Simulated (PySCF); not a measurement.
Proton-shift isomers of Oc1ccncc1. Isolated molecules, 0 K electronic values unless said otherwise. One relaxed conformer stands for each flexible species; it need not be the lowest. Strings in code marks are SMILES.

The numbers are results of PBE-D3(BJ)/def2-TZVP // B3LYP-D3(BJ)/def2-SVP (PySCF), not measurements. All candidates: neutral, multiplicity 1. Excitations are Tamm–Dancoff values on a coarser integration grid. The basis has no diffuse functions, so Rydberg states are missing or too high.

```json
{
  "HOMO–LUMO gap": "3.42 eV",
  "S1 excitation (TDA)": "3.49 eV",
  "T1 excitation (TDA)": "3.26 eV"
}
```

### Question
Name which member has these values.
(A) `O=C1C=CN=CC1`
(B) `Oc1ccncc1` (H–O–C–C torsion 0°)
(C) `O=c1cc[nH]cc1`

### Answer
C, `O=c1cc[nH]cc1`. The others give `O=C1C=CN=CC1`: 2.42 eV, 2.53 eV, 2.26 eV; `Oc1ccncc1` (H–O–C–C torsion 0°): 4.36 eV, 4.40 eV, 4.20 eV
